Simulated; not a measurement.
Starting geometry of a relaxation: Hexafluorodisilane (intended: SMILES F[Si](F)(F)[Si](F)(F)F), torsions set: F1-Si2-Si5-F6 = 120 deg.

```xyz
8

F      1.9077    -0.2944    -1.2256
Si     1.1149    -0.0598     0.1224
F      1.7704     1.2387     0.7464
F      1.6068    -1.2377     1.0570
Si    -1.1141     0.0644    -0.1200
F     -1.9252    -1.0323     0.6815
F     -1.7406     1.4406     0.3465
F     -1.6201    -0.1198    -1.6080
```
Charge 0, spin multiplicity 1.

The numbers are results of PBE0/def2-TZVP, restricted, not measurements.

After 28 energy evaluations the energy has fallen by 5.89 kcal/mol and the intended bonds are there. The end point (D3d): minimum. The set torsions now read 180°.

Final geometry:
Bond lengths (Å): F1–Si2 1.574, Si2–F3 1.574, Si2–F4 1.574, Si2–Si5 2.332, Si5–F6 1.574, Si5–F7 1.574, Si5–F8 1.574; angles (°): F1–Si2–F3 108.3, F1–Si2–F4 108.3, F1–Si2–Si5 110.7, F3–Si2–F4 108.3, F3–Si2–Si5 110.6, F4–Si2–Si5 110.6, Si2–Si5–F6 110.7, Si2–Si5–F7 110.6, Si2–Si5–F8 110.6, F6–Si5–F7 108.3, F6–Si5–F8 108.3, F7–Si5–F8 108.3.

Bonds are judged by distance (1.2 times the sum of covalent radii, 1.32 for bridging hydrogen, 1.5 where pieces are held stiffly; atoms across a flat four-ring of two O, N, S or halogen bridges, and doubly bridged s-block atoms, are not joined).
